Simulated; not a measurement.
The structure below was handed to an optimiser as a first guess. [NH3(CH3)]+, start shape: square pyramidal with the centre at the apex.

```xyz
8

N      0.0000     0.6936     0.5465
H      0.9569     0.6936     0.1003
H      0.0000     1.6504     0.1003
H     -0.9569     0.6936     0.1003
C      0.0000    -0.6854    -0.0965
H      0.0000    -1.4494     0.6809
H     -0.8898    -0.7981    -0.7159
H      0.8898    -0.7981    -0.7159
```
Charge +1, spin multiplicity 1.

Question: Where does a relaxation with PBE/def2-TZVP, restricted take it?

Answer: After 13 energy evaluations the energy has fallen by 464.4 kJ/mol and the intended bonds are there, in a shape that is tetrahedral. The end point (C3v): minimum.

Final geometry:
```xyz
8

N      0.0000     0.6973     0.2574
H      0.8313     0.8852     0.8384
H      0.0000     1.3839    -0.5124
H     -0.8314     0.8852     0.8384
C      0.0000    -0.7201    -0.2658
H      0.0000    -1.4035     0.5891
H     -0.8996    -0.8639    -0.8726
H      0.8996    -0.8639    -0.8725
```

Bonds are judged by distance (1.2 times the sum of covalent radii, 1.32 for bridging hydrogen, 1.5 where pieces are held stiffly; atoms across a flat four-ring of two O, N, S or halogen bridges, and doubly bridged s-block atoms, are not joined).
